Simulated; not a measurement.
Molecule: LiH (charge -1, doublet). SMILES: [LiH-]
Geometry: optimised at B3LYP-D3(BJ)/def2-TZVP.

Property: vertical ionisation energy (to the singlet state of charge +0; each state is the SCF solution reached for its spin), in eV. Valence correlation only, unless marked. Open shells are spin-unrestricted. Spin-orbit coupling is left out. Non-relativistic. Anions need diffuse functions: def2-D sets add few. 

```
level                 program  vertical ionisation energy (eV)
--------------------  -------  -------------------------------
SVWN5/def2-TZVPD      unnamed                             0.25
PBE/def2-TZVPD        unnamed                              [?]
B3LYP/def2-TZVPD      unnamed                             0.29
BHLYP/def2-TZVPD      unnamed                             0.18
CAM-B3LYP/def2-TZVPD  unnamed                             0.25
wB97M-V/def2-TZVPD    unnamed                              [?]
CCSD/def2-QZVPPD      unnamed                             0.25
```

Problem. Complete the blanks.

Solution. 
- PBE/def2-TZVPD, vertical ionisation energy (eV): 0.31
- wB97M-V/def2-TZVPD, vertical ionisation energy (eV): -0.14
